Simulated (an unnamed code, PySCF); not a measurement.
Molecule: CCl (charge 0, doublet). SMILES: Cl[C]
Geometry: optimised at B3LYP-D3(BJ)/def2-TZVP (unnamed code).

MP2/6-31G* beside other levels, property by property. Conventions: 6-31G* and kin with 6d, 5d where marked; valence correlation only; each state is the SCF solution reached for its charge and spin; UHF or UKS for open shells; non-relativistic; atomisation electronic, to ground-state atoms; spin-orbit terms left out. CBS(X,Y): correlation extrapolated as X^-3; Hartree-Fock from the larger set (for Q and 5 zeta extrapolated as (X+1)exp(-9√X)). Ab initio and DFT rows: single points at B3LYP-D3(BJ) geometries (unnamed code), with unscaled harmonic terms from B3LYP/6-31G* at its own minima, enthalpies of formation by atomisation with measured atoms. Sets without +, aug- or the D of def2-TZVPD hold no diffuse functions, which anions need.

Coupled cluster (unnamed code) is a level with limits of its own, used here on species with T1 under 0.025 (0.045 for open shells) and stable references: (a) CCSD(T)/CBS(aug-cc-pV(T+d)Z,aug-cc-pV(Q+d)Z); (b) CCSD(T)/CBS(cc-pV(Q+d)Z,cc-pV(5+d)Z).

| property | MP2/6-31G* (unnamed code) | M06-2X/6-31G* (5d) (PySCF) | PBE/def2-TZVPD (unnamed code) | wB97M-V/def2-TZVPD (unnamed code) | to compare with |
|---|---|---|---|---|---|
| atomisation energy (kcal/mol) | 83.7 | 92.7 | 109.7 | 98.9 | 97.3 coupled cluster (b) |
| enthalpy of formation at 298 K (kcal/mol) | 116.8 | 107.8 | 90.9 | 101.7 | 103.2 coupled cluster (b) |
| vertical electron affinity to the triplet (eV) | -0.14 | 0.20 | 0.88 | 0.82 | 0.93 coupled cluster (a) |

As the rows show:
- atomisation energy: MP2/6-31G* lies 13.6 kcal/mol below coupled cluster.
- enthalpy of formation at 298 K: MP2/6-31G* lies 13.6 kcal/mol above coupled cluster.
- vertical electron affinity to the triplet: MP2/6-31G* lies 1.07 eV below coupled cluster.

The properties are those with a value to compare with, at most eight drawn at random. No case is left out for the size of its miss. Left out are saddle points of the reference geometry, anions that the best level run finds unbound, excited spin states, species near biochemistry, cases with under five habitual levels, runs that failed or whose electronic state is in doubt, and table entries that another table contradicts.
